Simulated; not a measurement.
Reaction (hydrogenolysis of a C–N bond): `C=C(N)CI` + H₂ → `C=CCI` + NH₃

Computed with an electronic-structure code on PBE0-D4/def2-TZVP structures; ΔE is electronic, products minus reactants. CCSD(T)/CBS is the MP2 limit (def2-TZVPP, def2-QZVPP) plus CCSD(T) − MP2 in def2-TZVPP, frozen cores. This one scheme is used for every species. DFT in def2-TZVPP. B3LYP here is the variant with VWN-RPA as its local correlation; programs differ in this. def2 core potentials past Kr. For I outer-core shells are correlated without core-valence functions, which leaves a few kJ/mol of doubt a bond. One conformer a species, not always the lowest.

(1) Is it downhill or uphill in electronic energy at CCSD(T)/CBS, and by how much? (An estimate is asked.)

(2) What do these levels give: r2SCAN-D4, PBE0-D4, B3LYP-D4, ωB97X-V, r2SCAN, B3LYP, HF/def2-TZVPP, CCSD(T)/def2-TZVPP, HF/def2-QZVPP, HF/CBS(def2), MP2/CBS(def2), CCSD/CBS(def2)? (Estimate.)

Largest T1 diagnostic among the species: 0.010.

Answers

(1) The calculation gave: Downhill: ΔE = -13.4 kcal/mol.

(2) The program gave: r2SCAN-D4 -10.2, PBE0-D4 -11.0, B3LYP-D4 -11.6, ωB97X-V -12.0, r2SCAN -10.6, B3LYP -14.1, HF/def2-TZVPP -18.3, CCSD(T)/def2-TZVPP -13.4, HF/def2-QZVPP -18.4, HF/CBS(def2) -18.4, MP2/CBS(def2) -11.9, CCSD/CBS(def2) -14.8 kcal/mol.

In def2-TZVPP, CCSD(T) changes the Hartree–Fock value by +4.9 kcal/mol (the triples alone add +1.3 kcal/mol) and MP2 changes it by +6.4 kcal/mol. From PBE to PBE0 (25 % exact exchange), in def2-TZVPP and without D4, ΔE moves by −1.2 kcal/mol. The D4 term adds +2.5 kcal/mol with B3LYP and +1.4 kcal/mol with PBE0; it sums over pairs of atoms, weighted by their polarisabilities, and B3LYP, whose exchange is more repulsive, gets the larger term.

Wall times of runs on species here (2 to 11 atoms): PBE0-D4/def2-TZVPP single point (4 runs), 0.05 to 2.8 s each on 2 to 4 threads; CCSD(T)/def2-TZVPP single point (4 runs), 0.1 s to 2.6 min each on 2 to 4 threads, plus one NVIDIA H100 GPU for one of the runs. They ran on AMD EPYC 7R13 or Intel Xeon at 2.6 GHz (where recorded). Some hosts and some GPUs were shared, and the program was a development build.
